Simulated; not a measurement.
C2H4CuNS⁻, that is Cu(CNMe)(SH) with one electron more. The state is a doublet with charge -1. Geometry r2SCAN-D4/def2-SVP, that of the neutral singlet; atoms count from 1.

Cartesian coordinates in Å:
```
Cu -0.442 -1.077 -1.777
C -0.177 -0.111 -0.283
N 0.001 0.518 0.694
C 0.209 1.274 1.863
H -0.687 1.873 2.087
H 1.066 1.952 1.728
H 0.413 0.606 2.714
S -0.794 -2.210 -3.559
H 0.411 -2.824 -3.467
```

The highest occupied level of the charge -1 doublet lies above zero (up to 1.72 eV). By energy differences it is unbound by 0.27 eV (vertical, to the charge 0 singlet, at PBE0-D4/def2-TZVPD) and held by the finite basis.

Estimate the Mulliken populations from the PBE0/def2-TZVPD orbitals of the program.


| atom | charge (e) | spin (α − β) | d electrons |
| --- | --- | --- | --- |
| Cu1 | -0.86 | 0.36 | 9.73 |
| C2 | -0.23 | 0.62 | – |
| N3 | 0.74 | -0.42 | – |
| C4 | -1.31 | 0.73 | – |
| H5 | 0.56 | -0.27 | – |
| H6 | 0.20 | -0.01 | – |
| H7 | 0.19 | 0.00 | – |
| S8 | -0.45 | -0.03 | – |
| H9 | 0.16 | 0.01 | – |
Mulliken values and Mayer orders depend strongly on the basis. With diffuse functions, as here, like atoms can get unlike values, and bond orders can come out too low or too high.

Where does the spin sit?

Summed by element: Cu 0.36, C 1.35, N -0.42, H -0.26, S -0.03, of 1 unpaired in all. Largest on single atoms: C4 0.73, C2 0.62, N3 -0.42.

And the Mayer bond orders between bonded heavy atoms (over 0.3)?

Cu1–C2 1.09 (1.80 Å); Cu1–S8 0.95 (2.14 Å); C2–N3 1.84 (1.18 Å). Values over 0.3 also appear between atoms too far apart for a bond (Cu1–C4 0.62 at 4.38 Å; C2–C4 0.63 at 2.58 Å); they arise where an orbital or an unpaired electron spreads over both atoms.
